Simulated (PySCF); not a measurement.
PBE against PBE0 for molecules with a metal or metalloid centre: HOMO–LUMO gap of the Kohn–Sham levels.

Values in eV, from PySCF. Where two bases are given, the first is that of PBE. PBE0 is a level with its own limits.

```json
[
 {"system": "Si(H)(F)(Et)(Vi) singlet", "basis": "def2-TZVP", "PBE": "5.18", "PBE0": "7.36", "PBE − PBE0": "-2.18"},
 {"system": "C[SiH2]O[SiH2][O][GeH3] singlet", "basis": "def2-TZVP", "PBE": "5.99", "PBE0": "8.25", "PBE − PBE0": "-2.26"},
 {"system": "C[Si](C)(O)S[Si](O)(O)O singlet", "basis": "def2-SVP", "PBE": "5.73", "PBE0": "7.98", "PBE − PBE0": "-2.25"},
 {"system": "disilylmethane singlet", "basis": "def2-TZVP", "PBE": "6.99", "PBE0": "9.03", "PBE − PBE0": "-2.04"},
 {"system": "Zn(Me)2 singlet", "basis": "def2-TZVP", "PBE": "5.50", "PBE0": "7.35", "PBE − PBE0": "-1.85"},
 {"system": "Ge(All)2(OH)2 singlet", "basis": "def2-SVP", "PBE": "4.63", "PBE0": "6.72", "PBE − PBE0": "-2.08"},
 {"system": "B(OH)(OEt)2 singlet", "basis": "def2-SVP", "PBE": "6.69", "PBE0": "9.22", "PBE − PBE0": "-2.53"},
 {"system": "[CH3][Al]([CH3])[NH][Si](C)(C)O singlet", "basis": "def2-SVP", "PBE": "4.87", "PBE0": "6.95", "PBE − PBE0": "-2.09"},
 {"system": "F[Si](F)(F)O[SiH](Cl)Cl singlet", "basis": "def2-TZVP", "PBE": "7.18", "PBE0": "9.61", "PBE − PBE0": "-2.43"},
 {"system": "Al(H)2(Ph) singlet", "basis": "def2-TZVP", "PBE": "3.99", "PBE0": "5.70", "PBE − PBE0": "-1.72"},
 {"system": "Sn(Me)(SeH)3 singlet", "basis": "def2-TZVP", "PBE": "3.25", "PBE0": "5.17", "PBE − PBE0": "-1.92"},
 {"system": "C[N]([SiH3])[Ge]([CH3])([CH3])[CH3] singlet", "basis": "def2-SVP", "PBE": "5.13", "PBE0": "7.33", "PBE − PBE0": "-2.20"},
 {"system": "F[SiH2]C#C[SiH3] singlet", "basis": "def2-TZVP", "PBE": "4.98", "PBE0": "7.06", "PBE − PBE0": "-2.08"},
 {"system": "Ge(Br)(Me)3 singlet", "basis": "def2-TZVP", "PBE": "5.97", "PBE0": "8.18", "PBE − PBE0": "-2.21"},
 {"system": "Si(F)(OH)(SH)2 singlet", "basis": "def2-TZVP", "PBE": "5.83", "PBE0": "8.08", "PBE − PBE0": "-2.25"},
 {"system": "C[Si](C)(C)S[SiH2]N singlet", "basis": "def2-SVP", "PBE": "5.35", "PBE0": "7.44", "PBE − PBE0": "-2.09"},
 {"system": "Ge(H)(Et)(OMe)2 singlet", "basis": "def2-SVP", "PBE": "6.12", "PBE0": "8.54", "PBE − PBE0": "-2.42"},
 {"system": "OB(O)[SiH2][SiH2]F singlet", "basis": "def2-TZVP", "PBE": "4.86", "PBE0": "6.93", "PBE − PBE0": "-2.07"},
 {"system": "F[Si](F)(F)N[Si](F)(F)F singlet", "basis": "def2-TZVP", "PBE": "7.06", "PBE0": "9.65", "PBE − PBE0": "-2.58"},
 {"system": "Si(Br)3(Me) singlet", "basis": "def2-TZVP", "PBE": "5.33", "PBE0": "7.51", "PBE − PBE0": "-2.17"},
 {"system": "F[Si](F)(F)O[SiH2]O[SiH3] singlet", "basis": "def2-TZVP", "PBE": "6.44", "PBE0": "8.75", "PBE − PBE0": "-2.31"},
 {"system": "Sn(CF3)3(H) singlet", "basis": "def2-TZVP", "PBE": "6.04", "PBE0": "8.49", "PBE − PBE0": "-2.44"},
 {"system": "Sn(F)3(Ph) singlet", "basis": "def2-TZVP", "PBE": "3.48", "PBE0": "5.35", "PBE − PBE0": "-1.87"},
 {"system": "Al(F)(Me)(nPr) singlet", "basis": "def2-TZVP", "PBE": "5.04", "PBE0": "7.07", "PBE − PBE0": "-2.03"}
]
```

The mean difference from PBE0 is -2.17 eV (median -2.18) and the mean absolute one 2.17 eV (median 2.18); PBE lies above in 0 and below in 24 of 24 cases. It is closest for Al(H)2(Ph) singlet (-1.72), Zn(Me)2 singlet (-1.85), Sn(F)3(Ph) singlet (-1.87) and furthest off for F[Si](F)(F)N[Si](F)(F)F singlet (-2.58), B(OH)(OEt)2 singlet (-2.53), Sn(CF3)3(H) singlet (-2.44).
